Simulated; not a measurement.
Reaction (formal hydrolysis of the Si–N bond): `C[SiH](F)N[SiH](Cl)Cl` + H₂O → `C[SiH](O)F` + `N[SiH](Cl)Cl`

Isolated molecules relaxed with PBE0-D4/def2-TZVP; ΔE leaves out vibrations. CCSD(T)/CBS is the MP2 limit (def2-TZVPP, def2-QZVPP) plus CCSD(T) − MP2 in def2-TZVPP, frozen cores. This one scheme is used for every species. Functionals use def2-TZVPP. One conformer a species, not always the lowest.

`C[SiH](F)N[SiH](Cl)Cl`:

Z-matrix (Å, degrees):
```
C
Si 1 1.848
H 1 1.093 2 111.4
H 1 1.092 2 110.1 3 119.3
H 1 1.092 2 111.0 3 -120.7
F 2 1.602 1 108.3 3 -60.7
N 2 1.724 1 110.2 3 59.8
H 2 1.481 1 114.2 3 -178.1
Si 7 1.701 2 129.2 1 -18.6
H 7 1.012 2 116.0 1 158.8
Cl 9 2.041 7 108.4 2 -158.9
Cl 9 2.050 7 112.5 2 82.1
H 9 1.472 7 111.7 2 -37.5
```

H₂O:

Cartesian coordinates in Å:
```
O -0.231 0.159 -0.270
H -0.107 -0.774 -0.082
H 0.339 0.616 0.352
```

`C[SiH](O)F`:

Z-matrix (Å, degrees):
```
C
Si 1 1.851
H 1 1.093 2 110.5
H 1 1.093 2 110.6 3 -119.8
H 1 1.093 2 111.4 3 119.7
O 2 1.634 1 113.2 3 179.7
F 2 1.601 1 107.2 3 -59.2
H 2 1.477 1 113.7 3 59.6
H 6 0.958 2 119.0 1 51.4
```

`N[SiH](Cl)Cl`:

Cartesian coordinates in Å:
```
N 0.176 0.730 0.821
Si 0.030 -0.275 -0.532
Cl 1.291 -1.857 -0.259
Cl -1.848 -1.052 -0.841
H 0.215 0.339 1.749
H -0.243 1.647 0.817
H 0.378 0.468 -1.754
```

```json
{"species": "`C[SiH](F)N[SiH](Cl)Cl`", "PBE-D4 energy (Eh)": "-1695.20262"}
{"species": "H₂O", "PBE-D4 energy (Eh)": "-76.38027"}
{"species": "`C[SiH](O)F`", "PBE-D4 energy (Eh)": "-505.52985"}
{"species": "`N[SiH](Cl)Cl`", "PBE-D4 energy (Eh)": "-1266.06524"}
```

Task: Work out ΔE.

Result: ΔE = (-505.52985) + (-1266.06524) − (-1695.20262) − (-76.38027) = -0.01220 Eh = -32.0 kJ/mol. CCSD(T)/CBS gives -31.4 kJ/mol.

Largest T1 diagnostic among the species: 0.011.

In def2-TZVPP, CCSD(T) changes the Hartree–Fock value by +18.1 kJ/mol (the triples alone add +2.6 kJ/mol) and MP2 changes it by +19.1 kJ/mol. The D4 term adds +14.2 kJ/mol with B3LYP and +8.5 kJ/mol with PBE0; it sums over pairs of atoms, weighted by their polarisabilities, and B3LYP, whose exchange is more repulsive, gets the larger term.

B3LYP here is the variant with VWN-RPA as its local correlation; programs differ in this.

Wall times of runs on species here (3 to 13 atoms): CCSD(T)/def2-QZVPP single point, 1.4 s on 2 threads; PBE0-D4/def2-TZVPP single point (4 runs), 0.2 to 8 s each on 2 threads, plus one NVIDIA H100 GPU for one of the runs; MP2/def2-QZVPP single point (3 runs), 14 to 17 s each on 2 threads, plus one NVIDIA H100 GPU for one of the runs; PBE0-D4/def2-TZVP vibrational analysis (3 runs), 0.8 s to 1.8 min each on 2 threads. The processor was AMD EPYC 7R13 (where recorded). Some hosts and some GPUs were shared, and the program was a development build.
